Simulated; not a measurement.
**Molecular dynamics of BrCl2H7Si3**

Input file:

```yaml
crystal:
  periodic: [false, false, false]
  atoms:
    - { symbol: Si, position_ang: [-0.201322, 0.052161, -0.277585] }
    - { symbol: Cl, position_ang: [0.403865, 0.498722, 2.125932] }
    - { symbol: Si, position_ang: [2.118387, -0.276803, -0.589477] }
    - { symbol: H, position_ang: [2.483137, -1.607725, 0.006557] }
    - { symbol: H, position_ang: [2.418681, -0.289482, -2.064286] }
    - { symbol: H, position_ang: [2.89545, 0.817945, 0.088595] }
    - { symbol: Si, position_ang: [-1.288255, 2.092732, -0.740242] }
    - { symbol: H, position_ang: [-2.562988, 1.787851, -1.47277] }
    - { symbol: H, position_ang: [-1.557036, 2.836843, 0.534561] }
    - { symbol: H, position_ang: [-0.379588, 2.91315, -1.620357] }
    - { symbol: Cl, position_ang: [-0.857167, -1.434898, -1.642789] }
    - { symbol: Br, position_ang: [-2.380199, -0.653425, 1.283068] }
    - { symbol: H, position_ang: [-1.107764, -0.035172, 2.148493] }
basis:
  gaussian: { orbitals: def2-SVP }
hamiltonian:
  xc: pbe
md:
  timestep: 0.5
  n_steps: 200
  ensemble: nve
  temperature: 300.0
  initial_velocities: maxwell_boltzmann
  seed: 4857
```

Command:

```bash
$ dft run input.yaml --threads 4 --pin off --max-ram 5120MiB --backend cpu --events-out ev --progress --plain --runs-dir out
```

It starts at the highest image of a converged band, a first-order saddle point between two minima.

Output, in part (one step line in 4, the closing report, with atoms numbered from 0):

```
md step     0: t =     0.00 fs  T =   300.0 K  F+E_penalty+E_count = -118782.74255678 eV  E_kin = 0.426558 eV  conserved = -118782.31599879 eV  (28 SCF iters)
md step     4: t =     2.00 fs  T =   279.7 K  F+E_penalty+E_count = -118782.71356170 eV  E_kin = 0.397659 eV  conserved = -118782.31590314 eV  (31 SCF iters)
md step     8: t =     4.00 fs  T =   235.3 K  F+E_penalty+E_count = -118782.65029789 eV  E_kin = 0.334554 eV  conserved = -118782.31574421 eV  (31 SCF iters)
md step    12: t =     6.00 fs  T =   193.2 K  F+E_penalty+E_count = -118782.59034069 eV  E_kin = 0.274637 eV  conserved = -118782.31570367 eV  (31 SCF iters)
md step    16: t =     8.00 fs  T =   162.2 K  F+E_penalty+E_count = -118782.54631520 eV  E_kin = 0.230611 eV  conserved = -118782.31570399 eV  (31 SCF iters)
md step    20: t =    10.00 fs  T =   144.7 K  F+E_penalty+E_count = -118782.52138049 eV  E_kin = 0.205769 eV  conserved = -118782.31561124 eV  (24 SCF iters)
md step    24: t =    12.00 fs  T =   154.6 K  F+E_penalty+E_count = -118782.53540103 eV  E_kin = 0.219804 eV  conserved = -118782.31559732 eV  (31 SCF iters)
md step    28: t =    14.00 fs  T =   191.4 K  F+E_penalty+E_count = -118782.58796179 eV  E_kin = 0.272147 eV  conserved = -118782.31581437 eV  (30 SCF iters)
md step    32: t =    16.00 fs  T =   221.5 K  F+E_penalty+E_count = -118782.63083167 eV  E_kin = 0.314872 eV  conserved = -118782.31595969 eV  (30 SCF iters)
md step    36: t =    18.00 fs  T =   221.1 K  F+E_penalty+E_count = -118782.63020656 eV  E_kin = 0.314324 eV  conserved = -118782.31588300 eV  (30 SCF iters)
md step    40: t =    20.00 fs  T =   200.6 K  F+E_penalty+E_count = -118782.60102868 eV  E_kin = 0.285236 eV  conserved = -118782.31579279 eV  (30 SCF iters)
md step    44: t =    22.00 fs  T =   174.4 K  F+E_penalty+E_count = -118782.56371522 eV  E_kin = 0.247903 eV  conserved = -118782.31581239 eV  (31 SCF iters)
md step    48: t =    24.00 fs  T =   141.4 K  F+E_penalty+E_count = -118782.51688833 eV  E_kin = 0.201101 eV  conserved = -118782.31578688 eV  (31 SCF iters)
md step    52: t =    26.00 fs  T =   108.1 K  F+E_penalty+E_count = -118782.46937358 eV  E_kin = 0.153758 eV  conserved = -118782.31561522 eV  (24 SCF iters)
md step    56: t =    28.00 fs  T =   100.4 K  F+E_penalty+E_count = -118782.45836429 eV  E_kin = 0.142797 eV  conserved = -118782.31556767 eV  (31 SCF iters)
md step    60: t =    30.00 fs  T =   124.7 K  F+E_penalty+E_count = -118782.49311281 eV  E_kin = 0.177363 eV  conserved = -118782.31574974 eV  (31 SCF iters)
md step    64: t =    32.00 fs  T =   153.9 K  F+E_penalty+E_count = -118782.53464429 eV  E_kin = 0.218793 eV  conserved = -118782.31585166 eV  (31 SCF iters)
md step    68: t =    34.00 fs  T =   170.7 K  F+E_penalty+E_count = -118782.55847511 eV  E_kin = 0.242664 eV  conserved = -118782.31581127 eV  (30 SCF iters)
md step    72: t =    36.00 fs  T =   179.3 K  F+E_penalty+E_count = -118782.57079726 eV  E_kin = 0.254970 eV  conserved = -118782.31582752 eV  (31 SCF iters)
md step    76: t =    38.00 fs  T =   176.9 K  F+E_penalty+E_count = -118782.56751275 eV  E_kin = 0.251588 eV  conserved = -118782.31592517 eV  (30 SCF iters)
md step    80: t =    40.00 fs  T =   149.8 K  F+E_penalty+E_count = -118782.52882722 eV  E_kin = 0.212938 eV  conserved = -118782.31588877 eV  (31 SCF iters)
md step    84: t =    42.00 fs  T =   104.6 K  F+E_penalty+E_count = -118782.46434650 eV  E_kin = 0.148666 eV  conserved = -118782.31568006 eV  (31 SCF iters)
md step    88: t =    44.00 fs  T =    73.1 K  F+E_penalty+E_count = -118782.41957270 eV  E_kin = 0.103966 eV  conserved = -118782.31560681 eV  (31 SCF iters)
md step    92: t =    46.00 fs  T =    67.9 K  F+E_penalty+E_count = -118782.41231879 eV  E_kin = 0.096610 eV  conserved = -118782.31570860 eV  (31 SCF iters)
md step    96: t =    48.00 fs  T =    75.2 K  F+E_penalty+E_count = -118782.42262328 eV  E_kin = 0.106892 eV  conserved = -118782.31573132 eV  (29 SCF iters)
md step   100: t =    50.00 fs  T =    90.1 K  F+E_penalty+E_count = -118782.44383181 eV  E_kin = 0.128139 eV  conserved = -118782.31569277 eV  (31 SCF iters)
md step   104: t =    52.00 fs  T =   116.7 K  F+E_penalty+E_count = -118782.48162518 eV  E_kin = 0.165869 eV  conserved = -118782.31575604 eV  (31 SCF iters)
md step   108: t =    54.00 fs  T =   144.0 K  F+E_penalty+E_count = -118782.52057687 eV  E_kin = 0.204696 eV  conserved = -118782.31588067 eV  (31 SCF iters)
md step   112: t =    56.00 fs  T =   152.6 K  F+E_penalty+E_count = -118782.53278978 eV  E_kin = 0.216916 eV  conserved = -118782.31587369 eV  (31 SCF iters)
md step   116: t =    58.00 fs  T =   142.7 K  F+E_penalty+E_count = -118782.51862564 eV  E_kin = 0.202864 eV  conserved = -118782.31576116 eV  (31 SCF iters)
md step   120: t =    60.00 fs  T =   130.2 K  F+E_penalty+E_count = -118782.50090271 eV  E_kin = 0.185148 eV  conserved = -118782.31575487 eV  (30 SCF iters)
md step   124: t =    62.00 fs  T =   117.8 K  F+E_penalty+E_count = -118782.48326839 eV  E_kin = 0.167496 eV  conserved = -118782.31577285 eV  (31 SCF iters)
md step   128: t =    64.00 fs  T =   104.8 K  F+E_penalty+E_count = -118782.46463476 eV  E_kin = 0.148947 eV  conserved = -118782.31568777 eV  (31 SCF iters)
md step   132: t =    66.00 fs  T =   104.5 K  F+E_penalty+E_count = -118782.46417353 eV  E_kin = 0.148538 eV  conserved = -118782.31563579 eV  (30 SCF iters)
md step   136: t =    68.00 fs  T =   124.7 K  F+E_penalty+E_count = -118782.49310348 eV  E_kin = 0.177362 eV  conserved = -118782.31574150 eV  (31 SCF iters)
md step   140: t =    70.00 fs  T =   149.5 K  F+E_penalty+E_count = -118782.52843476 eV  E_kin = 0.212557 eV  conserved = -118782.31587771 eV  (30 SCF iters)
md step   144: t =    72.00 fs  T =   159.6 K  F+E_penalty+E_count = -118782.54268675 eV  E_kin = 0.226874 eV  conserved = -118782.31581321 eV  (30 SCF iters)
md step   148: t =    74.00 fs  T =   165.0 K  F+E_penalty+E_count = -118782.55035617 eV  E_kin = 0.234654 eV  conserved = -118782.31570195 eV  (31 SCF iters)
md step   152: t =    76.00 fs  T =   180.3 K  F+E_penalty+E_count = -118782.57228216 eV  E_kin = 0.256426 eV  conserved = -118782.31585629 eV  (31 SCF iters)
md step   156: t =    78.00 fs  T =   184.0 K  F+E_penalty+E_count = -118782.57753782 eV  E_kin = 0.261584 eV  conserved = -118782.31595418 eV  (31 SCF iters)
md step   160: t =    80.00 fs  T =   161.8 K  F+E_penalty+E_count = -118782.54580293 eV  E_kin = 0.230013 eV  conserved = -118782.31578951 eV  (31 SCF iters)
md step   164: t =    82.00 fs  T =   137.9 K  F+E_penalty+E_count = -118782.51167480 eV  E_kin = 0.196039 eV  conserved = -118782.31563626 eV  (31 SCF iters)
md step   168: t =    84.00 fs  T =   137.4 K  F+E_penalty+E_count = -118782.51100358 eV  E_kin = 0.195368 eV  conserved = -118782.31563538 eV  (31 SCF iters)
md step   172: t =    86.00 fs  T =   162.5 K  F+E_penalty+E_count = -118782.54667462 eV  E_kin = 0.231001 eV  conserved = -118782.31567376 eV  (29 SCF iters)
md step   176: t =    88.00 fs  T =   206.6 K  F+E_penalty+E_count = -118782.60947500 eV  E_kin = 0.293740 eV  conserved = -118782.31573487 eV  (30 SCF iters)
md step   180: t =    90.00 fs  T =   256.6 K  F+E_penalty+E_count = -118782.68081483 eV  E_kin = 0.364837 eV  conserved = -118782.31597745 eV  (30 SCF iters)
md step   184: t =    92.00 fs  T =   280.6 K  F+E_penalty+E_count = -118782.71487398 eV  E_kin = 0.398924 eV  conserved = -118782.31595032 eV  (30 SCF iters)
md step   188: t =    94.00 fs  T =   287.2 K  F+E_penalty+E_count = -118782.72403891 eV  E_kin = 0.408297 eV  conserved = -118782.31574153 eV  (31 SCF iters)
md step   192: t =    96.00 fs  T =   300.4 K  F+E_penalty+E_count = -118782.74314496 eV  E_kin = 0.427132 eV  conserved = -118782.31601341 eV  (29 SCF iters)
md step   196: t =    98.00 fs  T =   289.1 K  F+E_penalty+E_count = -118782.72688826 eV  E_kin = 0.410991 eV  conserved = -118782.31589763 eV  (31 SCF iters)
md step   200: t =   100.00 fs  T =   264.6 K  F+E_penalty+E_count = -118782.69194809 eV  E_kin = 0.376262 eV  conserved = -118782.31568598 eV  (29 SCF iters)
Total energy: -118782.69199214 eV, -4365.1834169107 hartree
Atom 0 at    -0.315827    -0.015612    -0.311812 Å, force     0.046834    -0.466382     0.587857 eV/Å
Atom 1 at     0.462297     0.634056     2.341539 Å, force    -0.880668     0.003266     0.495876 eV/Å
Atom 2 at     2.088687    -0.368794    -0.637285 Å, force    -0.685204    -0.231508     0.127345 eV/Å
Atom 3 at     2.401436    -1.837514    -0.797004 Å, force    -0.082431     0.088965     0.254604 eV/Å
Atom 4 at     2.222745     0.169691    -2.042996 Å, force     0.125725     0.249003     0.180369 eV/Å
Atom 5 at     2.947424     0.271689     0.423901 Å, force     0.017422     0.056475    -0.227621 eV/Å
Atom 6 at    -1.314672     2.039063    -0.759861 Å, force     0.384768     0.465147    -0.555662 eV/Å
Atom 7 at    -2.438016     1.779342    -1.741497 Å, force    -0.109080     0.051509     0.445089 eV/Å
Atom 8 at    -1.555506     2.771060     0.528548 Å, force    -0.303773    -0.055177    -0.088127 eV/Å
Atom 9 at    -0.333429     2.887110    -1.561145 Å, force    -0.034201    -0.146483     0.167722 eV/Å
Atom 10 at    -0.777804    -1.398695    -1.792616 Å, force    -0.408426    -0.327529    -0.528334 eV/Å
Atom 11 at    -2.383339    -0.652944     1.293677 Å, force     0.996754     0.194182    -0.504009 eV/Å
Atom 12 at    -0.898065     0.257859     2.488926 Å, force     0.932282     0.118532    -0.355108 eV/Å
Dipole moment:     0.292138     0.271329    -0.071252 e Å
```

The run went to its last step. The conserved energy stayed within 0.035 meV per atom of its start (net change 0.024 meV per atom), so the integration is sound. A run of 0.1 ps of so small a system gives no equilibrium averages. The orbitals stay closed-shell, which can raise the energy where a bond breaks towards radicals; this wasn't checked here.

Between its relaxed ends the band would form Si1–Br12, Cl2–H13 and break Si1–Cl2, Br12–H13. These pairs go: Si1–Br12 2.77 → 2.69 Å, Cl2–H13 1.60 → 1.42 Å, Si1–Cl2 2.52 → 2.84 Å, Br12–H13 1.66 → 2.11 Å. In the last frame they stand as after the step (other bonds may differ from the relaxed reactants and products). It ends as BrClH6Si3 + ClH. Pairs count as bonded within 1.25 times the sum of covalent radii (0.12 Å more for H–H).

Last frame:

```xyz
13
Properties=species:S:1:pos:R:3
Si -0.316 -0.016 -0.312
Cl 0.462 0.634 2.341
Si 2.089 -0.369 -0.637
H 2.401 -1.837 -0.797
H 2.223 0.170 -2.043
H 2.947 0.272 0.424
Si -1.315 2.039 -0.760
H -2.438 1.779 -1.742
H -1.556 2.771 0.528
H -0.333 2.887 -1.561
Cl -0.778 -1.399 -1.793
Br -2.383 -0.653 1.294
H -0.898 0.258 2.489
```

The run took 8.2 min on 4 threads of Arm Neoverse V2, with other jobs on the host, peak memory 0.29 GiB.
